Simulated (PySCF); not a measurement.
## `C=C/C(CF)=C(/C)F`, C$_{6}$H$_{8}$F$_{2}$

Geometry (Å), atoms numbered from 1 in this order:
```xyz
16

C     2.677    0.185   -0.159
C     1.565   -0.528   -0.301
C     0.204   -0.105   -0.011
C    -0.078    1.238    0.607
F    -0.749    2.062   -0.275
C    -0.843   -0.892   -0.306
C    -2.286   -0.598   -0.085
F    -0.625   -2.104   -0.866
H     2.695    1.200    0.198
H     3.634   -0.236   -0.414
H     1.638   -1.537   -0.683
H     0.840    1.760    0.878
H    -0.725    1.144    1.486
H    -2.520   -0.608    0.981
H    -2.889   -1.354   -0.581
H    -2.544    0.382   -0.481
```

Level of theory: GIAO wB97X-D/pcSseg-1 magnetisability, rotational g tensor and spin-rotation constants, non-relativistic, gas phase in PySCF 2.14.0. Geometry: GFN2-xTB.

Task: How diamagnetic is it, and how anisotropic?

Result: Isotropic -1103 × 10⁻³⁰ J/T², or -66.4 × 10⁻⁶ cm³/mol; principal values -1329, -1042, -939 × 10⁻³⁰ J/T², anisotropy 350 × 10⁻³⁰ J/T² (root of half the summed squared differences of the principal values). The susceptibility is in cgs units.

Task: Split it along the inertial axes a, b, c into diamagnetic and paramagnetic parts about the centre of mass, with the quadrupole moment.

Result: 
| axis | χ (10⁻⁶ cm³/mol) | diamagnetic (10⁻⁶ cm³/mol) | paramagnetic (10⁻⁶ cm³/mol) | summed x² of all electrons (Å²) | quadrupole Θ (D Å) |
| --- | --- | --- | --- | --- | --- |
| a | -61.2 | -588.4 | 527.2 | 159.0 | +7.75 |
| b | -60.5 | -756.6 | 696.2 | 119.3 | -5.45 |
| c | -77.7 | -1180.8 | 1103.1 | 19.4 | -2.30 |

Anisotropies 2χaa − χbb − χcc = +15.8 and 2χbb − χaa − χcc = +18.0 × 10⁻⁶ cm³/mol. Θ is traceless in Buckingham's convention.

Task: And the rotational g tensor?

Result: 
```csv
axis,rotational constant (GHz),g,nuclear part,electronic part
a,2.2539,-0.0279,0.5303,-0.5583
b,1.8382,-0.0167,0.5845,-0.6012
c,1.0755,-0.0020,0.5554,-0.5574
```
Asymmetric top; isotopes 12C, 19F, 1H; no vibrational averaging.

Timing: the PySCF run behind this (16 atoms in its input) took 72 s of wall time on one thread of Arm Neoverse N1, with a peak memory of 0.85 GiB. The host was shared with other jobs, which can slow a run.
